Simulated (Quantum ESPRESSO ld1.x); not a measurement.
The numbers below are computed, except where a source is named.
All-electron atom: the mercury ion Hg68+ in [Ne] 3s2 (the NIST ground configuration). Code: ld1.x of Quantum ESPRESSO 7.5. Model: Dirac Kohn-Sham, PBE, spin-unpolarised, spherical densities, point nucleus.

Normalised radial functions P(r) = r R(r) (large component), r in bohr:

r          1s1/2
0.001331  2.5356
0.001833  3.1584
0.002524  3.8755
0.003475  4.6576
0.004786  5.4402
0.006591  6.1097
0.00915   6.5056
0.0126    6.4134
0.01735   5.7052
0.0239    4.4071
0.03291   2.8050
0.04532   1.3685
0.06241   0.4635
0.08664   0.0907
0.1193    0.0092
0.1643    0.0004
0.2263    0.0000
0.3116    0.0000
0.4291    0.0000

1s1/2: eigenvalue -89229 eV, 0 radial nodes, <r> = 0.0166 bohr, 90 % of the charge inside 0.0303 bohr.

Cost: the calculation behind this needed 1.3 s (wall time) on one thread (processor not recorded).
